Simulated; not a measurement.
Results of a calculation; reference values are marked as such.
Task: All-electron atom: neutral oganesson in [Rn] 5f14 6d10 7s2 7p6 (a chosen configuration; the ground configuration is not known). Code: a radial shooting solver on a logarithmic mesh with Libxc functionals. Model: scalar-relativistic Kohn-Sham, PBE, spin-unpolarised, spherical densities, point nucleus. Some entries of the table are withheld. Estimate them.

orbital,occ.,eigenvalue (eV),<r> (bohr),r(max) (bohr)
1s,2,-226065.4,(1),0.004349
2s,2,-47420.77,0.03654,0.03019
2p,6,(2),0.03877,0.02961
3s,2,-12869.68,0.09658,0.08896
3p,6,-9202.252,0.1093,0.1006
3d,10,-7335.944,0.1015,0.08396
4s,2,-3790.921,0.2063,0.1982
4p,6,-2612.940,0.2386,0.2291
4d,10,-1904.936,0.2470,0.2325
4f,14,-1278.036,0.2331,0.1950
5s,2,-1050.638,0.4035,(3)
5p,6,-654.7420,0.4782,0.4620
5d,10,-391.2310,0.5354,0.5064
6s,2,-226.4511,0.7954,0.7604
5f,14,-154.4991,0.6114,0.5456
6p,6,-111.7274,1.001,0.9354
6d,10,-35.9508,1.301,1.148
7s,2,-28.6261,1.771,1.598
7p,6,(4),2.701,2.267

Result: 
(1) 1s <r> (bohr): 0.008641
(2) 2p eigenvalue (eV): -33519.80
(3) 5s r(max) (bohr): 0.3930
(4) 7p eigenvalue (eV): -7.0893

The calculation behind this took 0.21 s of wall time on one thread of Arm Neoverse V2. The host was shared with other jobs.
